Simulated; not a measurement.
The gradient vanishes at this geometry of neopentasilane.

```xyz
17

Si    -0.3951    -0.8765    -2.1381
Si     0.0002    -0.0120     0.0003
Si    -0.0215     2.3377    -0.0962
Si    -1.6725    -0.7402     1.4659
Si     2.0894    -0.7337     0.7687
H     -1.7181    -0.4160    -2.6403
H     -0.3879    -2.3644    -2.1124
H      0.6576    -0.4121    -3.0818
H     -1.0910     2.8872     0.7807
H     -0.2722     2.8013    -1.4878
H      1.2843     2.8912     0.3542
H     -1.6827    -2.2257     1.5535
H     -1.4393    -0.1852     2.8268
H     -3.0061    -0.2827     0.9899
H      2.1371    -2.2193     0.8420
H      3.1631    -0.2683    -0.1506
H      2.3550    -0.1819     2.1250
```
Charge 0, spin multiplicity 1.

Problem. Is this stationary point a minimum or a saddle point for PBE0/def2-TZVP, restricted? Give the evidence from the Hessian.

Solution. First-order saddle, 81i cm⁻¹. Modes (cm⁻¹): 81i, 78, 78, 84, 87, 90 (the lowest ones). The lowest imaginary mode moves mainly H11, H9, H10. Stepping along it and relaxing lowers the energy by 0.71 kcal/mol: the bonds are kept (that point against this one: another conformation, H–Si–Si–Si torsions 60° against 0/60°), and the point group is then Td (minimum).
